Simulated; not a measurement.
PBE exchange is replaced step by step with exact exchange (0 % is PBE, 25 % PBE0; no dispersion term), basis def2-TZVP. System: the cluster ScO₃. Total charge 0; doublet. Geometry: r2SCAN-D4/def2-TZVP, each spin state at its own.

Geometry of the doublet:

```xyz
4

Sc    0.6774    0.4557    0.3220
O    -0.8987   -0.8808    0.6432
O     1.6097    0.2010   -1.0548
O    -1.3885    0.2241    0.0895
```

The structure holds one bond between oxygen atoms, so isomers without such links may lie far lower. The structure comes from a short search, and lower isomers may exist.

HOMO and LUMO are taken over both spins.

```json
{"exact exchange (%)": "0", "HOMO (eV)": "-5.78", "LUMO (eV)": "-4.55", "gap (eV)": "1.24", "⟨S²⟩": "0.753", "quartet − doublet (kJ/mol)": "257.8"}
{"exact exchange (%)": "5", "HOMO (eV)": "-6.10", "LUMO (eV)": "-4.25", "gap (eV)": "1.84", "⟨S²⟩": "0.754", "quartet − doublet (kJ/mol)": "261.0"}
{"exact exchange (%)": "15", "HOMO (eV)": "-6.73", "LUMO (eV)": "-3.66", "gap (eV)": "3.07", "⟨S²⟩": "0.756", "quartet − doublet (kJ/mol)": "265.1"}
{"exact exchange (%)": "25", "HOMO (eV)": "-7.36", "LUMO (eV)": "-3.07", "gap (eV)": "4.29", "⟨S²⟩": "0.757", "quartet − doublet (kJ/mol)": "266.2"}
{"exact exchange (%)": "35", "HOMO (eV)": "-7.99", "LUMO (eV)": "-2.48", "gap (eV)": "5.50", "⟨S²⟩": "0.759", "quartet − doublet (kJ/mol)": "263.8"}
{"exact exchange (%)": "50", "HOMO (eV)": "-8.92", "LUMO (eV)": "-1.64", "gap (eV)": "7.29", "⟨S²⟩": "0.763", "quartet − doublet (kJ/mol)": "253.7"}
```

Question: Fit a straight line to the column «quartet − doublet (kJ/mol)» against the share of exact exchange and predict its value at 10 %.

Answer: With x = exact exchange (%) and y = quartet − doublet (kJ/mol): mean x = 21.67, mean y = 261.3; Σ(x − x̄)(y − ȳ) = -110.2, Σ(x − x̄)² = 1783; slope b = -0.06181, intercept a = ȳ − b·x̄ = 262.6. The residuals of the fitted rows reach 5.8. At x = 10 the line gives 262.6 + (-0.06181 × 10) = 262.0; the run gave 263.4, 1.4 more than the line.

Time and hardware: 14 timed runs behind this (inputs of 4 atoms) took 2 to 7 s of wall time each (median 2.8 s), on 4 threads of Arm Neoverse V1. Launch command: `dft run in.yaml --threads 4 --pin off --events-out ev --progress --plain --max-ram 3916MiB`. The hosts were shared, and the program was a development build.
